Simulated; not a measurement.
Results of a calculation; reference values are marked as such.
Species: Fl. Configuration: [Rn] 5f14 6d10 7s2 7p2 (a chosen configuration; the ground configuration is not known). Code: a radial shooting solver on a logarithmic mesh with Libxc functionals. Model: Dirac Kohn-Sham, PBE, spin-unpolarised, spherical densities, finite nucleus; open shells fill j = l - 1/2 first; Fermi nuclear charge, rms radius 6.1 fm (estimated from 0.836 A^(1/3) + 0.57 fm).

Radial electron density D(r) = 4 pi r^2 rho(r):

```
   r/bohr * D(r) (the largest magnitude, 231, reaches the edge; | marks zero)
 0.002728 |                                         *
 0.003817 |                                               *
 0.005299 |                                                  *
 0.007415 |                                               *
  0.01029 |                                          *
   0.0144 |                                         *
  0.02016 |                                               *
  0.02798 |                                                      *
  0.03916 |                                                  *
  0.05436 |                                             *
  0.07606 |                                                      *
   0.1056 |                                                   *
   0.1478 |                                      *
   0.2051 |                                           *
    0.287 |                            *
   0.3984 |                 *
   0.5575 |                *
    0.774 |         *
    1.083 |    *
    1.503 |  *
    2.104 |*
    2.921 *
    4.087 *
    5.673 *
    7.939 *
```

D(r) has 5 maxima, at r = 0.00530, 0.0298, 0.0864, 0.205, 0.471 bohr, and minima at 0.0131, 0.0522, 0.149, 0.402 bohr, inside which lie 2.29, 10.47, 30.23, 63.75 electrons.

The calculation behind this took 0.31 s of wall time on one thread (processor not recorded).
